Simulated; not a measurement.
Isolated molecules relaxed with PBE0-D4/def2-TZVP; ΔE leaves out vibrations. CCSD(T)/CBS is the MP2 limit (def2-TZVPP, def2-QZVPP) plus CCSD(T) − MP2 in def2-TZVPP, frozen cores. DFT in def2-TZVPP. B3LYP here is the variant with VWN-RPA as its local correlation; programs differ in this. For Mg outer-core shells are correlated without core-valence functions, which leaves a few kJ/mol of doubt a bond. One conformer a species, not always the lowest.

Reaction (substitution at a C–Si bond): `C[Si](N)(Cl)Cl` + `[OH][MgH]` → `C[O][MgH]` + `N[SiH](Cl)Cl`

`C[Si](N)(Cl)Cl`:

Z-matrix (Å, degrees):
```
C
Si 1 1.845
H 1 1.091 2 110.4
H 1 1.093 2 110.3 3 -119.4
H 1 1.092 2 110.1 3 120.6
N 2 1.698 1 111.6 3 179.5
Cl 2 2.049 1 111.5 3 -61.9
Cl 2 2.066 1 107.5 3 54.3
H 6 1.008 2 119.7 1 -54.0
H 6 1.008 2 119.6 1 162.4
```

`[OH][MgH]`:

Cartesian coordinates in Å:
```
O -0.017 0.267 -1.032
Mg 0.011 -0.174 0.672
H -0.032 0.505 -1.948
H 0.038 -0.597 2.309
```

`C[O][MgH]`:

```xyz
7

C    -0.921   -0.490   -0.507
O     0.171    0.092    0.094
Mg    1.572    0.836    0.864
H    -1.423   -1.205    0.162
H    -0.642   -1.041   -1.416
H    -1.672    0.258   -0.801
H     2.914    1.550    1.603
```

`N[SiH](Cl)Cl`:

Z-matrix (Å, degrees):
```
Si
Cl 1 2.041
Cl 1 2.056 2 107.0
N 1 1.692 2 107.5 3 124.1
H 1 1.472 2 110.9 3 -115.5
H 4 1.007 1 120.6 2 -43.0
H 4 1.008 1 120.1 2 169.5
```

| level | ΔE (kcal/mol) |
| --- | --- |
| B3LYP | 23.9 |
| RPA@PBE/def2-TZVPP | 24.1 |
| MP2/def2-SVP | 23.6 |
| SCS-MP2/def2-TZVPP | 26.4 |

(1) What does CCSD(T)/CBS give? (An estimate is asked.)

Largest T1 diagnostic among the species: 0.011.

Results:

(1) The program gave: +27.7 kcal/mol. The listed levels differ from it by -3.8, -3.6, -4.1, -1.3 kcal/mol.

The D4 term adds +1.8 kcal/mol with B3LYP and +1.0 kcal/mol with PBE0; it sums over pairs of atoms, weighted by their polarisabilities, and B3LYP, whose exchange is more repulsive, gets the larger term. At CCSD(T), def2-SVP lies −6.6 kcal/mol from the extrapolated value and def2-TZVPP −1.0 kcal/mol.

CCSD(T)/CBS has its own doubt, a few kJ/mol and more with outer-core shells, so smaller differences from it don't rank the levels.

Wall-clock times of runs on species here (4 to 10 atoms): CCSD(T)/def2-SVP single point (4 runs), 0.25 to 4.7 s each on 2 to 4 threads; PBE0-D4/def2-TZVPP single point (4 runs), 0.4 to 4.2 s each on 2 to 4 threads; CCSD(T)/def2-QZVPP single point, 7.5 s on 4 threads; CCSD(T)/def2-TZVPP single point (4 runs), 0.95 s to 3.1 min each on 2 to 4 threads, plus one NVIDIA H100 GPU for one of the runs; PBE0-D4/def2-TZVP relaxation (4 runs), 4.4 to 35 s each on 2 to 4 threads; PBE0-D4/def2-TZVP vibrational analysis (4 runs), 4.2 s to 2.9 min each on 2 to 4 threads. They ran on AMD EPYC 7R13 or Arm Neoverse V1 (where recorded). Some hosts and some GPUs were shared, and the program was a development build.
